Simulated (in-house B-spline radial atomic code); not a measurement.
Atomic self-consistent-field run: Md³⁺. Computed with a B-spline radial code for spherical atoms: scalar-relativistic (X2C) TPSSh, spin-polarised, spherical fractional occupations, exact exchange averaged over the configuration, Fermi nucleus of rms radius 5.89206 fm.

Command:
```bash
python run_scf.py task.json out
```
Settings (nuclear radius in fm, mass in u):
```
Z                101
configuration    [Rn] 5f12
hamiltonian      x2c
method           tpssh
spin_polarised   True
nucleus          fermi
rms_radius       5.89206
atomic_mass      258.09843
speed_of_light   137.035999084
exact_exchange   averaged over the configuration
```

Output (hartree, bohr):
```
 radial grid: 77 intervals, B-splines of order 8, outer radius 51.8919 bohr

 iter        energy (Eh)    residual
    1      -35659.407105    1.74e-01
    2      -35659.415692    2.38e-03
    3      -35659.415730    1.00e-03
    4      -35659.415733    3.87e-04
    5      -35659.415733    8.56e-05
    6      -35659.415733    9.25e-05
    7      -35659.415733    1.32e-05
    8      -35659.415733    2.49e-06
    9      -35659.415733    1.12e-06
   10      -35659.415733    1.67e-07

 total energy                    -35659.41573
 kinetic                           46297.0419
 electron-nucleus                 -94453.2898
 Hartree                           13076.2538
 exact exchange                      -56.9834
 exchange-correlation               -522.4383

 orbital      occ     eigenvalue          <r>       <r^2>       <1/r>       r_max
 1s up      1.000     -5352.3950     0.010804  0.00017234     175.215     0.00565
 1s down    1.000     -5352.3950     0.010804  0.00017234     175.215     0.00565
 2s up      1.000     -1039.3966    0.0483504  0.00284937     42.6551     0.04127
 2s down    1.000     -1039.3964    0.0483504  0.00284936     42.6551     0.04127
 2p up      3.000      -841.3151    0.0464858  0.00267318     28.2143     0.03554
 2p down    3.000      -841.3149    0.0464857  0.00267317     28.2143     0.03554
 3s up      1.000      -271.2737     0.127252   0.0187128     14.7399      0.1186
 3s down    1.000      -271.2624     0.127249    0.018712     14.7405      0.1186
 3p up      3.000      -217.1323     0.133051   0.0206797     10.9942      0.1228
 3p down    3.000      -217.1194     0.133047   0.0206787     10.9946      0.1228
 3d up      5.000      -172.7130      0.12302   0.0176891     9.73484      0.1015
 3d down    5.000      -172.7017     0.123016   0.0176879     9.73518      0.1015
 4s up      1.000       -73.7390     0.274542   0.0852678     6.14906      0.2633
 4s down    1.000       -73.7319     0.274556   0.0852751     6.14832      0.2633
 4p up      3.000       -55.9817     0.298137     0.10111     4.87642      0.2841
 4p down    3.000       -55.9763     0.298142     0.10111     4.87607      0.2842
 4d up      5.000       -39.2269     0.310109    0.110633     4.29315      0.2883
 4d down    5.000       -39.2203     0.310097    0.110618     4.29303      0.2883
 5s up      1.000       -17.9115     0.558078    0.348355     2.72952      0.5353
 5s down    1.000       -17.8767     0.557665     0.34785     2.73256      0.5351
 5p up      3.000       -12.1773     0.629669    0.445165     2.21216      0.5964
 5p down    3.000       -12.1310     0.629105    0.444403     2.21492       0.596
 4f up      7.000       -23.0201     0.299768    0.104259      3.9301      0.2461
 4f down    7.000       -23.0069     0.299781    0.104261     3.92975      0.2461
 5d up      5.000        -6.4514     0.729965    0.605173     1.83202      0.6671
 5d down    5.000        -6.3922     0.729408    0.604408     1.83421      0.6664
 6s up      1.000        -3.4213      1.22088     1.66507     1.12557       1.119
 6s down    1.000        -3.3775      1.22513     1.67693     1.12036       1.121
 6p up      3.000        -2.0409      1.51303     2.56959    0.858692       1.346
 6p down    3.000        -2.0112      1.52158     2.59914    0.852584        1.35
 5f up      7.000        -1.3621      1.02885     1.27743     1.28782      0.7995
 5f down    5.000        -1.3115      1.03688     1.30216     1.28159      0.7995

 Slater integrals (Eh)
   F0(6p up,6p up)               0.594846
   F2(6p up,6p up)               0.325797
   F0(6p up,6p down)             0.593209
   F2(6p up,6p down)             0.324944
   F0(6p up,5f up)               0.680029
   F2(6p up,5f up)               0.292571
   G2(6p up,5f up)               0.181861
   G4(6p up,5f up)               0.135635
   F0(6p up,5f down)             0.678583
   F2(6p up,5f down)             0.292557
   F0(6p down,6p down)           0.591588
   F2(6p down,6p down)           0.324112
   F0(6p down,5f up)             0.677250
   F2(6p down,5f up)             0.290575
   F0(6p down,5f down)           0.675821
   F2(6p down,5f down)           0.290579
   G2(6p down,5f down)           0.182038
   G4(6p down,5f down)           0.135352
   F0(5f up,5f up)               0.885083
   F2(5f up,5f up)               0.439243
   F4(5f up,5f up)               0.287129
   F6(5f up,5f up)               0.211005
   F0(5f up,5f down)             0.882058
   F2(5f up,5f down)             0.437033
   (list cut)
```

Time taken, with all properties: 1.2 s on 1 thread of Intel(R) Xeon(R) Platinum 8488C (shared host).

One-electron X2C: radii and densities carry no picture-change correction, so inner-shell <1/r> comes out high (for 1s by about 2 % at Z = 33, 5 % at 54, 10 % at 75, 30 % at 118) and <r> low.
